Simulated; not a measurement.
Reactions of C2H8O2Si (`CC[SiH](O)O`).

Computed with an electronic-structure code on PBE0-D4/def2-TZVP structures; ΔE is electronic, products minus reactants. CBS: MP2 limit from def2 TZ/QZ plus the TZ coupled-cluster correction, frozen cores. This one scheme is used for every species. Triplets are unrestricted, without spin–orbit coupling. For Br outer-core shells are correlated without core-valence functions, which leaves a few kJ/mol of doubt a bond. Scalar relativity is left out up to krypton. One conformer a species, not always the lowest.

Question: Order these by ΔE at CCSD(T)/CBS, lowest first. (An estimate is asked.)
A. `CC[SiH](O)O` + `OB(F)Br` → `COB(F)Br` + `C[SiH](O)O`
B. `CC[SiH](O)O` → `[CH2]` (triplet) + `C[SiH](O)O`
C. `CC[SiH](O)O` → ethanol + `O[SiH]`
D. `CC[SiH](O)O` → `OCOC[SiH3]`
E. `CC[SiH](O)O` + H₂ → `CC[SiH2]O` + H₂O
F. `CC[SiH](O)O` + `O[SiH](S)Cl` → `O[SiH](O)S[SiH](O)Cl` + ethane

Answer: F (-79.4 kJ/mol), A (+40.2 kJ/mol), E (+96.1 kJ/mol), C (+382.3 kJ/mol), D (+405.9 kJ/mol), B (+423.4 kJ/mol).

Largest T1 diagnostic: 0.016, for `O[SiH]`.

Wall times of runs on species here: PBE0-D4/def2-TZVP vibrational analysis (12 runs), 0.15 s to 3.3 min each. They ran on 2 to 4 threads of various AMD EPYC, Arm Neoverse and Intel Xeon processors (where recorded). Some shared hosts; development build.
